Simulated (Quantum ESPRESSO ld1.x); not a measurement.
The numbers below are computed, except where a source is named.
All-electron atom: Po XXXVI in [Kr] 4d10 4f3 (the NIST ground configuration). Level of theory: Dirac Kohn-Sham, BLYP, spin-unpolarised, spherical densities, point nucleus; open shells are shared between the two j in proportion to 2j + 1 (ld1.x of Quantum ESPRESSO 7.5).

Radial electron density D(r) = 4 pi r^2 rho(r):

r (bohr),D(r) (e/bohr)
0.002255,42.22
0.002562,49.06
0.002889,56.12
0.003257,63.74
0.003673,71.84
0.004141,80.26
0.004669,88.79
0.005264,97.17
0.005935,105.1
0.006746,112.5
0.007606,118.2
0.008576,122.3
0.009669,124.4
0.0109,124.5
0.01229,122.8
0.01386,119.5
0.01563,115.6
0.01776,111.9
0.02002,110.1
0.02258,111.0
0.02546,115.4
0.0287,123.4
0.03236,133.9
0.03649,145.0
0.04114,154.2
0.04676,159.1
0.05272,157.3
0.05944,150.0
0.06702,139.8
0.07556,130.9
0.08519,127.3
0.09606,130.8
0.1083,139.3
0.1231,147.3
0.1388,146.5
0.1565,134.2
0.1764,112.5
0.1989,89.21
0.2243,73.23
0.2529,68.96
0.2851,73.47
0.3241,78.73
0.3654,75.98
0.412,63.59
0.4645,45.30
0.5237,27.16
0.5905,13.55
0.6658,5.553
0.7506,1.840
0.8532,0.4398
0.9619,0.08917
1.085,0.01382
1.223,0.001553

D(r) has 4 maxima, at r = 0.0103, 0.0479, 0.130, 0.332 bohr, and minima at 0.0205, 0.0852, 0.249 bohr, inside which lie 2.04, 11.07, 29.55 electrons.

Run time: the calculation behind this took 1.4 s of wall time on one thread (processor not recorded).
